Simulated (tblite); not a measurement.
Record of a relaxation.

C3H3F3GeO3.
Atom-mapped SMILES: `[O:1]=[C:2]([GeH3:3])[O:4][C:5](=[O:6])[C:7]([F:8])([F:9])[F:10]` (hydrogens: H11, H12, H13 on Ge3)

Computed with GFN2-xTB (tblite), gas phase: L-BFGS steps from a force-field or distance-geometry start until the largest atomic force falls under 0.01 eV/Å. 11 of its 127 geometries are shown.

Step 0: E = -985.2244 eV, largest atomic force 7.030 eV/Å
```
atom  x, y, z in Å  |  force x, y, z in eV/Å
O1      1.217    1.643   -0.370   -0.153  -4.214   1.000
C2      1.079    0.422   -0.106   -0.575   4.754  -1.284
Ge3     2.674   -0.506    0.489    1.049  -0.579   0.123
O4     -0.150   -0.210   -0.227   -1.148  -0.301  -0.099
C5     -1.296    0.468   -0.637    3.885   5.743  -1.160
O6     -1.169    1.697   -0.919   -1.519  -4.772   0.971
C7     -2.611   -0.225   -0.774   -1.407  -0.303   1.215
F8     -3.526    0.723   -1.205    1.115  -2.018   0.274
F9     -3.005   -0.569    0.531    0.174   0.113  -1.784
F10    -2.575   -1.361   -1.518   -0.484   1.492   0.730
H11     3.839    0.051   -0.380   -0.706  -0.231   0.459
H12     2.934   -0.100    1.955   -0.189  -0.244  -0.642
H13     2.585   -2.032    0.281   -0.042   0.559   0.198
```

Step 13: E = -986.2457 eV, largest atomic force 0.260 eV/Å
```
atom  x, y, z in Å  |  force x, y, z in eV/Å
O1      1.271    1.695   -0.353   -0.166  -0.070  -0.056
C2      1.082    0.541   -0.158    0.107  -0.068   0.133
Ge3     2.596   -0.590    0.447    0.087   0.052   0.093
O4     -0.171   -0.081   -0.276    0.178   0.046   0.073
C5     -1.236    0.636   -0.663    0.094  -0.099   0.011
O6     -1.264    1.770   -0.994   -0.069   0.246  -0.047
C7     -2.535   -0.231   -0.679   -0.049  -0.042  -0.052
F8     -3.508    0.523   -1.184   -0.166  -0.141   0.014
F9     -2.917   -0.652    0.528    0.095   0.114   0.086
F10    -2.413   -1.321   -1.442    0.080   0.011  -0.093
H11     3.712    0.008   -0.333    0.066  -0.128  -0.077
H12     2.859   -0.220    1.866   -0.104   0.016   0.057
H13     2.519   -2.079    0.362   -0.154   0.064  -0.141
```

Step 25: E = -986.3492 eV, largest atomic force 0.284 eV/Å
```
atom  x, y, z in Å  |  force x, y, z in eV/Å
O1      1.312    1.808   -0.378   -0.043   0.110  -0.093
C2      1.100    0.663   -0.163    0.024   0.180   0.076
Ge3     2.489   -0.595    0.449    0.097  -0.126  -0.024
O4     -0.167    0.089   -0.258   -0.011  -0.051  -0.128
C5     -1.246    0.760   -0.708    0.050   0.240   0.144
O6     -1.335    1.893   -1.046   -0.002  -0.283   0.005
C7     -2.427   -0.260   -0.667    0.064  -0.090   0.083
F8     -3.569    0.230   -1.127    0.042   0.061  -0.011
F9     -2.625   -0.674    0.589   -0.088   0.057   0.100
F10    -2.119   -1.345   -1.379   -0.024  -0.115  -0.193
H11     3.703   -0.217   -0.325    0.028   0.025   0.047
H12     2.708   -0.320    1.895    0.009   0.006   0.011
H13     2.171   -2.032    0.240   -0.146  -0.014  -0.017
```

Step 38: E = -986.3986 eV, largest atomic force 0.033 eV/Å
```
atom  x, y, z in Å  |  force x, y, z in eV/Å
O1      1.314    1.936   -0.428   -0.010  -0.002  -0.015
C2      1.154    0.792   -0.182    0.004  -0.001   0.023
Ge3     2.445   -0.576    0.435   -0.007   0.005   0.004
O4     -0.094    0.145   -0.269    0.002   0.016  -0.001
C5     -1.214    0.749   -0.689   -0.006  -0.014  -0.027
O6     -1.371    1.864   -1.054    0.000   0.014   0.008
C7     -2.362   -0.314   -0.635   -0.005  -0.004  -0.001
F8     -3.508    0.174   -1.098    0.029   0.001   0.015
F9     -2.566   -0.727    0.621   -0.004  -0.006  -0.003
F10    -2.050   -1.391   -1.364    0.002   0.006   0.011
H11     3.739   -0.348   -0.265    0.000  -0.008  -0.007
H12     2.649   -0.391    1.899   -0.021   0.000  -0.003
H13     1.859   -1.913    0.150    0.015  -0.006  -0.003
```

Step 50: E = -986.3991 eV, largest atomic force 0.014 eV/Å
```
atom  x, y, z in Å  |  force x, y, z in eV/Å
O1      1.315    1.941   -0.436    0.012  -0.003  -0.007
C2      1.157    0.799   -0.184   -0.013   0.000   0.004
Ge3     2.439   -0.577    0.435    0.000   0.004  -0.004
O4     -0.092    0.153   -0.269    0.001  -0.007  -0.004
C5     -1.214    0.753   -0.690    0.002  -0.005   0.006
O6     -1.376    1.867   -1.053    0.000   0.006  -0.001
C7     -2.356   -0.316   -0.633    0.007   0.000   0.002
F8     -3.503    0.168   -1.093   -0.008   0.001   0.002
F9     -2.555   -0.730    0.624   -0.004   0.000   0.001
F10    -2.039   -1.392   -1.361    0.002   0.000  -0.002
H11     3.735   -0.358   -0.263    0.010   0.005   0.007
H12     2.631   -0.395    1.901   -0.006   0.000  -0.003
H13     1.854   -1.913    0.143   -0.002  -0.002  -0.002
```

Step 63: E = -986.4014 eV, largest atomic force 0.054 eV/Å
```
atom  x, y, z in Å  |  force x, y, z in eV/Å
O1      1.347    1.906   -0.586    0.019   0.025  -0.034
C2      1.179    0.782   -0.265   -0.013   0.011   0.018
Ge3     2.437   -0.579    0.422   -0.020   0.020   0.020
O4     -0.084    0.155   -0.275    0.020  -0.010  -0.017
C5     -1.214    0.762   -0.658   -0.010  -0.040   0.035
O6     -1.391    1.884   -0.989    0.017   0.014  -0.006
C7     -2.350   -0.314   -0.603   -0.003   0.011  -0.020
F8     -3.501    0.176   -1.049   -0.030  -0.019   0.006
F9     -2.542   -0.751    0.646    0.013   0.015  -0.025
F10    -2.033   -1.375   -1.355   -0.014   0.007   0.017
H11     3.797   -0.313   -0.122   -0.017  -0.001   0.008
H12     2.441   -0.417    1.904    0.022  -0.033   0.001
H13     1.908   -1.918    0.050    0.017   0.000  -0.004
```

Step 76: E = -986.4057 eV, largest atomic force 0.042 eV/Å
```
atom  x, y, z in Å  |  force x, y, z in eV/Å
O1      1.382    1.828   -0.817    0.008   0.014  -0.005
C2      1.198    0.754   -0.362   -0.006  -0.014   0.010
Ge3     2.437   -0.564    0.438   -0.015  -0.014  -0.037
O4     -0.073    0.147   -0.299   -0.002  -0.025   0.018
C5     -1.214    0.768   -0.626    0.008  -0.006  -0.026
O6     -1.394    1.906   -0.897    0.001  -0.016   0.000
C7     -2.359   -0.301   -0.576   -0.001   0.003   0.010
F8     -3.514    0.204   -0.991    0.000  -0.002   0.000
F9     -2.532   -0.761    0.668    0.011   0.019   0.021
F10    -2.066   -1.353   -1.349    0.010   0.014  -0.020
H11     3.838   -0.214    0.077   -0.010   0.020   0.003
H12     2.243   -0.500    1.913   -0.001  -0.007   0.024
H13     2.050   -1.913   -0.058   -0.005   0.014   0.001
```

Step 88: E = -986.4066 eV, largest atomic force 0.022 eV/Å
```
atom  x, y, z in Å  |  force x, y, z in eV/Å
O1      1.385    1.809   -0.851    0.004   0.006   0.005
C2      1.198    0.746   -0.373   -0.006   0.002   0.001
Ge3     2.431   -0.565    0.443    0.011   0.004  -0.005
O4     -0.073    0.143   -0.298   -0.003   0.012   0.006
C5     -1.211    0.769   -0.628   -0.008  -0.020   0.002
O6     -1.384    1.906   -0.904   -0.005   0.010  -0.012
C7     -2.356   -0.297   -0.568    0.003  -0.004  -0.002
F8     -3.517    0.205   -0.971   -0.005   0.007  -0.004
F9     -2.516   -0.757    0.678    0.011   0.002   0.002
F10    -2.065   -1.345   -1.347   -0.013  -0.003   0.003
H11     3.829   -0.178    0.113    0.008  -0.004   0.007
H12     2.204   -0.529    1.914   -0.002  -0.008  -0.006
H13     2.070   -1.907   -0.088    0.005  -0.002   0.003
```

Step 101: E = -986.4096 eV, largest atomic force 0.041 eV/Å
```
atom  x, y, z in Å  |  force x, y, z in eV/Å
O1      1.393    1.785   -0.905    0.015  -0.004   0.017
C2      1.200    0.745   -0.381    0.016   0.010  -0.005
Ge3     2.429   -0.562    0.448    0.021   0.012   0.008
O4     -0.078    0.165   -0.257   -0.008  -0.014  -0.014
C5     -1.204    0.763   -0.667   -0.008  -0.037   0.001
O6     -1.361    1.865   -1.069   -0.008   0.038  -0.013
C7     -2.360   -0.283   -0.530   -0.003  -0.009   0.005
F8     -3.536    0.237   -0.860   -0.002   0.007  -0.003
F9     -2.450   -0.742    0.723    0.004   0.000   0.011
F10    -2.135   -1.335   -1.325    0.000   0.001   0.004
H11     3.832   -0.089    0.281   -0.022  -0.002   0.006
H12     2.059   -0.676    1.887    0.000   0.002  -0.016
H13     2.206   -1.871   -0.224   -0.005  -0.003  -0.001
```

Step 113: E = -986.4113 eV, largest atomic force 0.034 eV/Å
```
atom  x, y, z in Å  |  force x, y, z in eV/Å
O1      1.390    1.839   -0.799    0.003   0.029  -0.006
C2      1.200    0.764   -0.352    0.000  -0.019  -0.007
Ge3     2.425   -0.566    0.444    0.013  -0.002   0.025
O4     -0.071    0.157   -0.298    0.003  -0.007   0.010
C5     -1.196    0.743   -0.728   -0.002  -0.032  -0.011
O6     -1.349    1.820   -1.195   -0.003   0.020   0.001
C7     -2.359   -0.283   -0.515   -0.011  -0.002  -0.008
F8     -3.541    0.248   -0.809   -0.001  -0.001  -0.002
F9     -2.400   -0.706    0.752   -0.001   0.001   0.011
F10    -2.187   -1.360   -1.290    0.008   0.016   0.007
H11     3.825   -0.076    0.315   -0.005  -0.001  -0.002
H12     2.042   -0.729    1.875   -0.004  -0.003  -0.025
H13     2.216   -1.852   -0.276   -0.001   0.001   0.005
```

Step 126: E = -986.4117 eV, largest atomic force 0.009 eV/Å
```
atom  x, y, z in Å  |  force x, y, z in eV/Å
O1      1.398    1.826   -0.841    0.000   0.000   0.000
C2      1.206    0.757   -0.379    0.001   0.005   0.000
Ge3     2.424   -0.565    0.445   -0.002  -0.009  -0.002
O4     -0.066    0.152   -0.316   -0.002  -0.003   0.002
C5     -1.194    0.742   -0.731   -0.004  -0.001   0.002
O6     -1.348    1.822   -1.191    0.000   0.003  -0.001
C7     -2.359   -0.278   -0.502   -0.001  -0.003  -0.001
F8     -3.542    0.255   -0.784    0.002   0.004  -0.001
F9     -2.386   -0.697    0.767   -0.001   0.003  -0.002
F10    -2.198   -1.358   -1.276    0.004  -0.003   0.004
H11     3.819   -0.050    0.387   -0.002   0.000   0.000
H12     1.971   -0.765    1.849    0.001  -0.001   0.000
H13     2.271   -1.840   -0.308    0.003   0.006   0.001
```

Question: Summarise the path.

Answer: The energy falls by 114.56 kJ/mol from step 0 to step 126; nine tenths of that is first reached at step 18. It never rises by more than 0.2 meV. The largest force goes from 7.030 to 0.009 eV/Å. Among the bonds C5=O6 changes most, from 1.268 to 1.183 Å; the atoms move by 0.591 Å rms after alignment.

What follows is the cost of the whole relaxation. The run took 1.4 s wall on one thread, Arm Neoverse N1 (aarch64), on a shared host.
